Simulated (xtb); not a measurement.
xtb input (GFN2-xTB):

```bash
xtb mol.xyz --gfn 2 --sp --chrg -1 --uhf 1
```
mol.xyz:
```
3

Hg    -0.00939283     0.25671129     0.06036335
Cl     1.77579843    -0.14127887    -1.83710570
Cl    -1.73159686    -1.06677427     1.55304286
```

Output:

```
-----------------------------------------------------------
     |                   =====================                   |
     |                           x T B                           |
     |                   =====================                   |
     |                         S. Grimme                         |
     |          Mulliken Center for Theoretical Chemistry        |
     |                    University of Bonn                     |
      -----------------------------------------------------------

   xtb is free software: you can redistribute it and/or modify it under
   the terms of the GNU Lesser General Public License as published by
   the Free Software Foundation, either version 3 of the License, or
   (at your option) any later version.

   xtb is distributed in the hope that it will be useful,
   but WITHOUT ANY WARRANTY; without even the implied warranty of
   MERCHANTABILITY or FITNESS FOR A PARTICULAR PURPOSE.  See the
   GNU Lesser General Public License for more details.

   Cite this work as:
   * C. Bannwarth, E. Caldeweyher, S. Ehlert, A. Hansen, P. Pracht,
     J. Seibert, S. Spicher, S. Grimme, WIREs Comput. Mol. Sci., 2020, 11,
     e01493. DOI: 10.1002/wcms.1493

   for GFN2-xTB:
   * C. Bannwarth, S. Ehlert and S. Grimme., J. Chem. Theory Comput., 2019,
     15, 1652-1671. DOI: 10.1021/acs.jctc.8b01176
   for GFN1-xTB:
   * S. Grimme, C. Bannwarth, P. Shushkov, J. Chem. Theory Comput., 2017,
     13, 1989-2009. DOI: 10.1021/acs.jctc.7b00118
   for GFN0-xTB:
   * P. Pracht, E. Caldeweyher, S. Ehlert, S. Grimme, ChemRxiv, 2019, preprint.
     DOI: 10.26434/chemrxiv.8326202.v1
   for GFN-FF:
   * S. Spicher and S. Grimme, Angew. Chem. Int. Ed., 2020, 59, 15665-15673.
     DOI: 10.1002/anie.202004239

   for ALPB and GBSA implicit solvation:
   * S. Ehlert, M. Stahn, S. Spicher, S. Grimme, J. Chem. Theory Comput.,
     2021, 17, 4250-4261. DOI: 10.1021/acs.jctc.1c00471

   for ddCOSMO and CPCM-X implicit solvation:
   * M. Stahn, S. Ehlert, S. Grimme, J. Phys. Chem. A,
     2023, XX, XXXX-XXXX. DOI: 10.1021/acs.jpca.3c04382

   for DFT-D4:
   * E. Caldeweyher, C. Bannwarth and S. Grimme, J. Chem. Phys., 2017,
     147, 034112. DOI: 10.1063/1.4993215
   * E. Caldeweyher, S. Ehlert, A. Hansen, H. Neugebauer, S. Spicher,
     C. Bannwarth and S. Grimme, J. Chem. Phys., 2019, 150, 154122.
     DOI: 10.1063/1.5090222
   * E. Caldeweyher, J.-M. Mewes, S. Ehlert and S. Grimme, Phys. Chem. Chem. Phys.
     2020, 22, 8499-8512. DOI: 10.1039/D0CP00502A

   for sTDA-xTB:
   * S. Grimme and C. Bannwarth, J. Chem. Phys., 2016, 145, 054103.
     DOI: 10.1063/1.4959605

   in the mass-spec context:
   * V. Asgeirsson, C. Bauer and S. Grimme, Chem. Sci., 2017, 8, 4879.
[...]
        13                          0.2222595               6.0480
        14                          0.2225016               6.0546
       ...                                ...                  ...
        22                          0.4924571              13.4004
      -------------------------------------------------------------
                  HL-Gap            0.2226406 Eh            6.0584 eV
             Fermi-level           -0.1439047 Eh           -3.9158 eV

 SCC (total)                   0 d,  0 h,  0 min,  0.005 sec
 SCC setup                      ...        0 min,  0.000 sec (  2.635%)
 Dispersion                     ...        0 min,  0.000 sec (  1.853%)
 classical contributions        ...        0 min,  0.000 sec (  0.518%)
 integral evaluation            ...        0 min,  0.001 sec ( 15.643%)
 iterations                     ...        0 min,  0.002 sec ( 51.251%)
 molecular gradient             ...        0 min,  0.001 sec ( 23.908%)
 printout                       ...        0 min,  0.000 sec (  3.912%)

         :::::::::::::::::::::::::::::::::::::::::::::::::::::
         ::                     SUMMARY                     ::
         :::::::::::::::::::::::::::::::::::::::::::::::::::::
         :: total energy             -10.199582447394 Eh    ::
         :: gradient norm              0.027599699820 Eh/a0 ::
         :: HOMO-LUMO gap              6.058357858497 eV    ::
         ::.................................................::
         :: SCC energy               -10.199705709357 Eh    ::
         :: -> isotropic ES            0.110457567591 Eh    ::
         :: -> anisotropic ES          0.001281061188 Eh    ::
         :: -> anisotropic XC         -0.004425000160 Eh    ::
         :: -> dispersion             -0.002150704112 Eh    ::
         :: repulsion energy           0.000123261963 Eh    ::
         :: add. restraining           0.000000000000 Eh    ::
         :: total charge              -1.000000000000 e     ::
         :::::::::::::::::::::::::::::::::::::::::::::::::::::

           -------------------------------------------------
          |                Property Printout                |
           -------------------------------------------------

    * Orbital Energies and Occupations

         #    Occupation            Energy/Eh            Energy/eV
      -------------------------------------------------------------
         1        2.0000           -0.8812561             -23.9802
         2        2.0000           -0.8780813             -23.8938
         3        2.0000           -0.3297550              -8.9731
         4        2.0000           -0.2617782              -7.1233
         5        2.0000           -0.2575911              -7.0094
         6        2.0000           -0.2566842              -6.9847
         7        2.0000           -0.2512394              -6.8366
         8        2.0000           -0.2509067              -6.8275
         9        1.0000           -0.1824509              -4.9647 (HOMO)
        10                          0.0401896               1.0936 (LUMO)
        11                          0.0907242               2.4687
        12                          0.2216794               6.0322
        13                          0.2222595               6.0480
        14                          0.2225016               6.0546
Note: The following floating-point exceptions are signalling: IEEE_UNDERFLOW_FLAG IEEE_DENORMAL
normal termination of xtb
        15                          0.2228690               6.0646
        16                          0.2228754               6.0647
        17                          0.2231453               6.0721
        18                          0.2231468               6.0721
        19                          0.2243244               6.1042
        20                          0.2244411               6.1074
       ...                                ...                  ...
        22                          0.4924571              13.4004
      -------------------------------------------------------------
                  HL-Gap            0.2226406 Eh            6.0584 eV
             Fermi-level           -0.1439047 Eh           -3.9158 eV

     #   Z          covCN         q      C6AA      α(0)
     1  80 Hg       1.537     0.030   301.262    30.113
     2  17 Cl       0.768    -0.515   116.112    16.483
     3  17 Cl       0.768    -0.515   116.112    16.483

 Mol. C6AA /au·bohr⁶  :       1509.909198
 Mol. C8AA /au·bohr⁸  :      97781.812766
 Mol. α(0) /au        :         63.079815

Wiberg/Mayer (AO) data.
largest (>0.10) Wiberg bond orders for each atom

 ---------------------------------------------------------------------------
     #   Z sym  total        # sym  WBO       # sym  WBO       # sym  WBO
 ---------------------------------------------------------------------------
     1  80 Hg   1.147 --     3 Cl   0.573     2 Cl   0.573
     2  17 Cl   0.744 --     1 Hg   0.573     3 Cl   0.170
     3  17 Cl   0.744 --     1 Hg   0.573     2 Cl   0.170
 ---------------------------------------------------------------------------

Topologies differ in total number of bonds
Writing topology from bond orders to xtbtopo.mol

molecular dipole:
                 x           y           z       tot (Debye)
 q only:       -0.044       1.191       0.280
   full:       -0.039       1.064       0.250       2.779
molecular quadrupole (traceless):
                xx          xy          yy          xz          yz          zz
 q only:       -4.933      -4.405       8.858      16.423       3.858      -3.925
  q+dip:       -5.808      -5.260      10.425      19.645       4.553      -4.617
   full:       -5.955      -5.544      10.680      20.785       4.690      -4.724

           -------------------------------------------------
          | TOTAL ENERGY              -10.199582447394 Eh   |
          | GRADIENT NORM               0.027599699820 Eh/α |
          | HOMO-LUMO GAP               6.058357858497 eV   |
           -------------------------------------------------

------------------------------------------------------------------------
------------------------------------------------------------------------
 total:
 SCF:
```
